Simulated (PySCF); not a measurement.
Level of theory: core-valence-separated Tamm–Dancoff BHandHLYP/aug-pcX-1 (pcseg-1 on H) in PySCF, non-relativistic, gas phase, PBE0-D3(BJ)/def2-SVP geometry. Absolute energies from this functional tend to lie a few eV below measured edges; no shift was applied.

Main lines of an unknown, eV (oscillator strength): C K: 282.5 (0.060), 282.8 (0.063), 285.9 (0.010), 286.0 (0.008), 286.3 (0.020); F K: 687.3 (0.020), 687.4 (0.021), 687.4 (0.023), 687.7 (0.012), 687.9 (0.003). Listed: the first five lines at most of each edge with a tenth or more of its strongest line's intensity; roots within 0.03 eV on the same or equivalent atoms are summed. Only the lowest roots were sought, and the top ones are left out.

Question: Which candidate gives them?
A. `C(CC=C)(F)(F)F`
B. `C1[C@](C1(F)F)(C)F`

Answer: A. 

- `C=CCC(F)(F)F`: C K: 282.5 (0.060), 282.8 (0.063), 285.9 (0.010), 286.0 (0.008), 286.3 (0.020); F K: 687.3 (0.020), 687.4 (0.021), 687.4 (0.023), 687.7 (0.012), 687.9 (0.003). First C line listed at 282.5 eV, hole on the terminal =CH2 carbon (1s→π*); first F line listed at 687.3 eV, hole on the fluorine of a CF3 group.
- `C[C@]1(F)CC1(F)F`: C K: 285.8 (0.009), 286.2 (0.018), 286.4 (0.017), 286.5 (0.029), 286.6 (0.033); F K: 685.5 (0.033), 686.4 (0.029), 686.6 (0.030), 687.0 (0.005), 687.5 (0.008). First C line listed at 285.8 eV, hole on the methyl carbon; first F line listed at 685.5 eV, hole on the alkyl fluorine.

One conformer each; other structures than these candidates weren't tested.

The values belong to the conformer `[CH2:1]=[CH:2][CH2:3][C:4]([F:5])([F:6])[F:7]`: C1–C2–C3–C4 128°, C2–C3–C4–F5 179°.

Of two timed runs behind this (inputs of 12 atoms), the shorter took 15 s of wall time and the longer 22 s, on one thread of AMD EPYC 9R14 or Arm Neoverse V2. The hosts were shared, so the times are rough.
